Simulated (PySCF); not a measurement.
Excitations are Tamm–Dancoff values on a coarser integration grid. The basis has no diffuse functions, so Rydberg states are missing or too high.

Z-matrix (Å, degrees):
```
C
O 1 1.2723
O 1 1.2998 2 118.11
H 3 0.9690 1 109.36 2 -180.00
B 2 1.5091 1 73.01 3 -180.00
```
Charge 0, spin multiplicity 1.

Question: What is the computed S1 oscillator strength, vertical ionisation energy (Delta-SCF), T1 excitation (TDA), S1 excitation (TDA), dipole moment, HOMO–LUMO gap and brightest of the four lowest singlets (TDA) (ωB97X-D3(BJ)/def2-TZVP // B3LYP-D3(BJ)/def2-TZVP in PySCF)?

Answer: 
The S1 oscillator strength is 0.012 and the vertical ionisation energy (Delta-SCF) comes out as 8.65 eV. The T1 excitation (TDA) comes out as 1.85 eV and the S1 excitation (TDA) comes out as 3.04 eV. The dipole moment comes out as 4.73 D and the HOMO–LUMO gap is 8.95 eV. The brightest of the four lowest singlets (TDA) is 5.12 eV.
